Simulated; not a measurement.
Values are calculated unless marked as measured or tabulated.
All-electron atom: Th+ in [Rn] 6d1 7d2 (not the ground configuration). Code: a radial shooting solver on a logarithmic mesh with Libxc functionals. Model: Dirac Kohn-Sham, BLYP, spin-unpolarised, spherical densities, finite nucleus; open shells fill j = l - 1/2 first; Fermi nuclear charge, rms radius 5.7848 fm.

Normalised radial functions P(r) = r R(r) (large component), r in bohr:

r            6p1/2
0.0007831   0.0075
0.001296    0.0120
0.002129    0.0195
0.003524    0.0330
0.005833    0.0565
0.009578    0.0940
0.01586     0.1433
0.02625     0.1702
0.04344     0.0893
0.07134    -0.1335
0.1181     -0.2114
0.1955      0.1924
0.321       0.2082
0.5314     -0.4659
0.8796      0.0569
1.456       0.9079
2.391       0.5175
3.958       0.0659
6.552       0.0012
10.76       0.0000
17.81       0.0000

6p1/2: eigenvalue -41.679 eV, 4 radial nodes at r = 0.0543, 0.160, 0.375, 0.858 bohr, <r> = 1.70 bohr, 90 % of the charge inside 2.43 bohr.

The run behind this took 0.26 s of wall time on one thread (processor not recorded).
